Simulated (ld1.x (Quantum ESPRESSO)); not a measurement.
BLYP RRKJ dataset for Po, scalar-relativistic all-electron reference.

polonium (Po), norm-conserving RRKJ (Kleinman–Bylander form), made with ld1.x (Quantum ESPRESSO) 7.5 (BLYP, scalar-relativistic). Core [Xe] 4f14 5d10, reference 6s2 6p3.5 (charge +0.5). Waves: 6s (bound): rc 1.85 bohr; 6p (bound): rc 1.85 bohr. Local part: all-electron potential smoothed inside 1.70 bohr (lloc = -2). Core correction: Bessel-smoothed model core, default radius (core density twice the valence density).

All-electron outer shells of the reference configuration (BLYP, scalar-relativistic, ld1.x):

```json
{"shell": "6s", "level (eV)": "-20.69", "outermost node (bohr)": "0.96", "outermost maximum (bohr)": "1.79"}
{"shell": "6p", "level (eV)": "-9.04", "outermost node (bohr)": "1.11", "outermost maximum (bohr)": "2.27"}
```

Q: Does the generator finish with these settings?

A: No. ld1.x (Quantum ESPRESSO) 7.5 stopped with "compute_chi: n is too large": the Bessel-function wave could not be built (negative determinant in compute_phi), and the routine for χ then failed on it.

Run time: the calculation behind this lasted 0.11 s of wall time on one thread (processor not recorded).
